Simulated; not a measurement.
One group Y is varied and pulled off as a radical: football cage [(HSn)11(YSn)O14(OH)6]2+, six-coordinate site. Isolated molecules, 0 K electronic values unless said otherwise. Each species was relaxed from one start; no search for lower structures was made at this level. In the def2 sets, heavy atoms carry core potentials. Strings in code marks are SMILES.

The numbers are results of CAM-B3LYP-D3(BJ)/def2-SVP // PBE-D3(BJ)/def2-SVP run with an electronic-structure code, not measurements.

```json
[
 {"species": "group removed as a radical (football cage [(HSn)11(Sn)O14(OH)6]2+, six-coordinate site, radical)", "LUMO (eV)": "–", "HOMO–LUMO gap (eV)": "–"},
 {"species": "Y = methyl (football cage [(HSn)11(methylSn)O14(OH)6]2+, six-coordinate site)", "LUMO (eV)": "-6.44", "HOMO–LUMO gap (eV)": "8.02"},
 {"species": "Y = isopropyl", "LUMO (eV)": "-6.40", "HOMO–LUMO gap (eV)": "7.25"},
 {"species": "Y = n-butyl (football cage [(HSn)11(n-butylSn)O14(OH)6]2+, six-coordinate site)", "LUMO (eV)": "-6.39", "HOMO–LUMO gap (eV)": "7.41"},
 {"species": "Y = tert-butyl (football cage [(HSn)11(tert-butylSn)O14(OH)6]2+, six-coordinate site)", "LUMO (eV)": "-6.38", "HOMO–LUMO gap (eV)": "7.02"},
 {"species": "Y = vinyl (football cage [(HSn)11(vinylSn)O14(OH)6]2+, six-coordinate site)", "LUMO (eV)": "-6.44", "HOMO–LUMO gap (eV)": "7.71"},
 {"species": "Y = benzyl (football cage [(HSn)11(benzylSn)O14(OH)6]2+, six-coordinate site)", "LUMO (eV)": "-6.33", "HOMO–LUMO gap (eV)": "6.02"},
 {"species": "Y = trifluoromethyl (football cage [(HSn)11(trifluoromethylSn)O14(OH)6]2+, six-coordinate site)", "LUMO (eV)": "-6.63", "HOMO–LUMO gap (eV)": "7.97"}
]
```
